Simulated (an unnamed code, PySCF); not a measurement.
Mean bond length (Å) of eight silicon and germanium compounds: PBE-D3(BJ) beside ωB97X-D3(BJ), computed with the unnamed code and PySCF for isolated molecules in the bases named; differences from unrounded values. The eight are the first of their class met in an unordered collection, after screening for sound electronic states; none was chosen by its value. Each level has its own optimised geometry.

```
molecule                                      basis  ωB97X-D3(BJ)  PBE-D3(BJ)  difference
-----------------------------------------  --------  ------------  ----------  ----------
CH₆FNOSi₂, SMILES F[Si@@H]1CN[SiH2]O1      def2-SVP         1.478       1.490       0.012
C2H6F2Si, SMILES C[Si@H](F)CF              def2-SVP         1.378       1.387       0.010
C3H9NOSi, SMILES C/C=C/[Si@H](O)N          def2-SVP         1.293       1.302       0.009
ClGeH3S3, SMILES [SH][Ge]([SH])([SH])[Cl]  def2-SVP         1.826       1.854       0.028
C₃H₁₂Si₂, SMILES [SiH3]CCC[SiH3]           def2-SVP         1.403       1.412       0.010
C4H12OSi, SMILES CC[Si@H](C)OC             def2-SVP         1.294       1.303       0.009
C2H9FSi3, SMILES C[Si]1(F)[SiH2]C[SiH2]1   def2-SVP         1.567       1.581       0.014
C3H4FNSi, SMILES C(=C/C#N)/[SiH2]F         def2-SVP         1.402       1.411       0.009
```

PBE-D3(BJ) lies below ωB97X-D3(BJ) in 0 and above it in 8 of the eight; the mean signed difference is 0.013 and the largest 0.028 Å.
